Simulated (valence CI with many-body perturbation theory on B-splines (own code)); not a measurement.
E1 line list for Ts³⁵⁺

Method: relativistic CI+MBPT: four valence electrons over a frozen Dirac-Fock core [Xe] 4f14 5d10, radial functions for each j: 7 s, 7 p, 7 d, 7 f, 4 g, 2 h, with the one-electron correlation potential Σ1 (screened to all orders), the two-electron term Σ2, the three-electron term Σ3, Breit, model QED; selected single and double excitations, second order for the rest, scaled by the run's own slope (own B-spline code, finite nucleus).

The last digits are not significant, and no measured levels were compared; by estimate large intervals hold to a few tenths of a per cent, small ones and those within an open d or f shell to about a per cent. The start configuration was taken from a lighter ion of the sequence.

Lines 151 to 200 of 531 in falling wavelength, among levels below 532840 cm⁻¹, chosen from the strongest by gf and those to the six lowest levels. Wavelengths and rates use the calculated energies. Electric multipoles are in the length gauge, E1 and E2 with the static RPA response of the core. Weak lines are less certain than strong ones. Lines between different terms over intervals too small for the method are left out, as are lines whose strength nearly cancels. The highest levels of a list are the least certain.

Levels are named by their leading jj configuration (3d3/2^4 stands for four electrons in 3d with j = 3/2), which in mixed levels can hold well under half, so a name can repeat and another be missing. Letters in brackets count levels of one name in rising energy.

| λ vac (nm) | Upper | Lower | A (s⁻¹) | S (a.u.) |
| --- | --- | --- | --- | --- |
| 61.26 | (5f5/2^2 5f7/2 6s) J=5 [a] | (5f5/2^3 5f7/2) J=4 [a] | 3.64e+03 | 4.54e-06 |
| 61.18 | (5f5/2 5f7/2^2 6s) J=5 [c] | (5f5/2^2 5f7/2^2) J=4 [d] | 4.40e+04 | 5.47e-05 |
| 61.15 | (5f5/2^2 5f7/2 6s) J=3 [c] | (5f5/2^3 5f7/2) J=4 [b] | 4.37e+05 | 3.45e-04 |
| 60.83 | (5f5/2 5f7/2^2 6s) J=6 [c] | (5f5/2^2 5f7/2^2) J=5 [c] | 1.86e+05 | 2.68e-04 |
| 60.70 | (5f5/2 5f7/2^2 6s) J=6 [b] | (5f5/2^2 5f7/2^2) J=6 [b] | 1.14e+05 | 1.64e-04 |
| 60.55 | (5f7/2^3 6s) J=7 | (5f5/2 5f7/2^3) J=7 [b] | 9.80e+04 | 1.61e-04 |
| 60.49 | (5f5/2^2 5f7/2 6s) J=5 [d] | (5f5/2^3 5f7/2) J=4 [c] | 8.12e+04 | 9.75e-05 |
| 60.35 | (5f5/2 5f7/2^2 6s) J=3 [a] | (5f5/2^2 5f7/2^2) J=4 [c] | 8.36e+04 | 6.35e-05 |
| 60.34 | (5f7/2^3 6s) J=6 | (5f5/2 5f7/2^3) J=5 [b] | 1.42e+05 | 2.00e-04 |
| 60.28 | (5f5/2 5f7/2^2 6s) J=3 [e] | (5f5/2^2 5f7/2^2) J=4 [g] | 3.26e+05 | 2.47e-04 |
| 60.26 | (5f5/2 5f7/2^2 6s) J=3 [b] | (5f5/2^2 5f7/2^2) J=4 [d] | 9.51e+04 | 7.19e-05 |
| 60.06 | (5f5/2 5f7/2^2 6s) J=3 [d] | (5f5/2^2 5f7/2^2) J=4 [f] | 2.17e+05 | 1.62e-04 |
| 59.99 | (5f5/2^2 5f7/2 6s) J=2 [a] | (5f5/2^3 5f7/2) J=3 [b] | 1.23e+05 | 6.56e-05 |
| 59.74 | (5f5/2 5f7/2^2 6s) J=8 [a] | (5f5/2^2 5f7/2^2) J=9 | 3.33e+04 | 5.96e-05 |
| 59.65 | (5f5/2^2 5f7/2 6s) J=3 [a] | (5f5/2^3 5f7/2) J=3 [b] | 1.23e+05 | 8.99e-05 |
| 59.57 | (5f5/2 5f7/2^2 6s) J=4 [c] | (5f5/2^2 5f7/2^2) J=5 [c] | 4.50e+05 | 4.23e-04 |
| 59.47 | (5f5/2 5f7/2 6s^2) J=5 | (5f5/2^2 5f7/2 6s) J=5 [c] | 1.10e+05 | 1.26e-04 |
| 59.17 | (5f5/2 5f7/2 6s^2) J=5 | (5f5/2^2 5f7/2 6s) J=6 [c] | 1.75e+05 | 1.97e-04 |
| 58.77 | (5f5/2 5f7/2^2 6s) J=8 [b] | (5f5/2^2 5f7/2^2) J=8 [c] | 4.99e+05 | 8.49e-04 |
| 58.76 | (5f5/2^2 5f7/2 6s) J=4 [d] | (5f5/2^3 5f7/2) J=4 [c] | 2.01e+05 | 1.81e-04 |
| 58.52 | (5f5/2 5f7/2^2 6s) J=5 [c] | (5f5/2^2 5f7/2^2) J=6 [c] | 1.42e+05 | 1.55e-04 |
| 58.43 | (5f7/2^3 6s) J=4 | (5f5/2 5f7/2^3) J=4 [b] | 6.55e+04 | 5.80e-05 |
| 58.40 | (5f5/2 5f7/2^2 6s) J=4 [c] | (5f5/2^2 5f7/2^2) J=4 [d] | 1.13e+05 | 9.99e-05 |
| 58.28 | (5f5/2 5f7/2^2 6s) J=5 [b] | (5f5/2^2 5f7/2^2) J=6 [b] | 1.53e+05 | 1.64e-04 |
| 58.24 | (5f5/2^3 6s) J=1 | (5f5/2^4) J=2 | 9.46e+05 | 2.77e-04 |
| 58.10 | (5f7/2^3 6s) J=3 | (5f5/2 5f7/2^3) J=3 [d] | 4.00e+05 | 2.71e-04 |
| 57.86 | (5f5/2 5f7/2^2 6s) J=5 [e] | (5f5/2^2 5f7/2^2) J=5 [e] | 9.35e+04 | 9.84e-05 |
| 57.74 | (5f7/2^3 6s) J=5 [b] | (5f5/2 5f7/2^3) J=6 [c] | 2.51e+05 | 2.63e-04 |
| 57.63 | (5f5/2^2 5f7/2 6s) J=5 [c] | (5f5/2^3 5f7/2) J=4 [b] | 2.06e+05 | 2.14e-04 |
| 57.34 | (5f7/2^3 6s) J=3 | (5f5/2 5f7/2^3) J=2 [c] | 2.32e+05 | 1.51e-04 |
| 57.33 | (5f5/2^3 6s) J=5 | (5f5/2^4) J=4 | 9.54e+03 | 9.76e-06 |
| 57.10 | (5f5/2 5f7/2^2 6s) J=3 [f] | (5f5/2 5f7/2^3) J=2 [a] | 2.36e+05 | 1.52e-04 |
| 57.08 | (5f5/2 5f7/2^2 6s) J=6 [c] | (5f5/2^2 5f7/2^2) J=6 [c] | 6.89e+04 | 8.22e-05 |
| 56.99 | (5f5/2^2 5f7/2 6s) J=3 [d] | (5f5/2^3 5f7/2) J=4 [b] | 2.87e+05 | 1.84e-04 |
| 56.68 | (5f5/2 5f7/2^2 6s) J=5 [d] | (5f5/2^2 5f7/2^2) J=6 [d] | 5.30e+04 | 5.24e-05 |
| 56.67 | (5f5/2^2 5f7/2 6s) J=5 [a] | (5f5/2^3 5f7/2) J=5 [a] | 1.06e+03 | 1.05e-06 |
| 56.58 | (5f5/2 5f7/2^2 6s) J=5 [a] | (5f5/2^2 5f7/2^2) J=5 [a] | 1.68e+05 | 1.65e-04 |
| 56.54 | (5f5/2 5f7/2^2 6s) J=1 [a] | (5f5/2^2 5f7/2^2) J=2 [c] | 2.32e+05 | 6.20e-05 |
| 56.50 | (5f7/2^3 6s) J=5 [b] | (5f5/2 5f7/2^3) J=6 [b] | 1.85e+05 | 1.81e-04 |
| 56.47 | (5f5/2 5f7/2^2 6s) J=5 [d] | (5f5/2^2 5f7/2^2) J=5 [c] | 6.60e+04 | 6.45e-05 |
| 56.47 | (5f5/2 5f7/2^2 6s) J=9 | (5f5/2^2 5f7/2^2) J=10 | 3.82e+04 | 6.45e-05 |
| 56.47 | (5f5/2^2 5f7/2 6s) J=4 [a] | (5f5/2^3 5f7/2) J=4 [a] | 1.32e+04 | 1.06e-05 |
| 56.35 | (5f5/2^3 6s) J=2 [a] | (5f5/2^4) J=2 | 7.63e+05 | 3.37e-04 |
| 56.34 | (5f5/2 5f7/2^2 6s) J=5 [b] | (5f5/2^2 5f7/2^2) J=4 [b] | 7.16e+04 | 6.96e-05 |
| 56.28 | (5f5/2 5f7/2^2 6s) J=4 [e] | (5f5/2^2 5f7/2^2) J=3 [e] | 2.44e+05 | 1.93e-04 |
| 56.25 | (5f5/2 5f7/2^2 6s) J=4 [e] | (5f5/2^2 5f7/2^2) J=5 [e] | 1.25e+05 | 9.91e-05 |
| 56.01 | (5f7/2^3 6s) J=6 | (5f5/2 5f7/2^3) J=6 [a] | 1.53e+05 | 1.73e-04 |
| 55.85 | (5f7/2^3 6s) J=5 [a] | (5f5/2 5f7/2^3) J=5 [a] | 9.19e+04 | 8.69e-05 |
| 55.82 | (5f5/2 5f7/2^2 6s) J=2 [d] | (5f5/2^2 5f7/2^2) J=3 [c] | 1.66e+05 | 7.12e-05 |
| 55.78 | (5f5/2 5f7/2^2 6s) J=5 [c] | (5f5/2^2 5f7/2^2) J=6 [b] | 2.00e+05 | 1.88e-04 |

The run behind this took 3.9 min (wall time) on one thread of Intel Xeon at 2.3 GHz. The host was shared, so the time is rough.
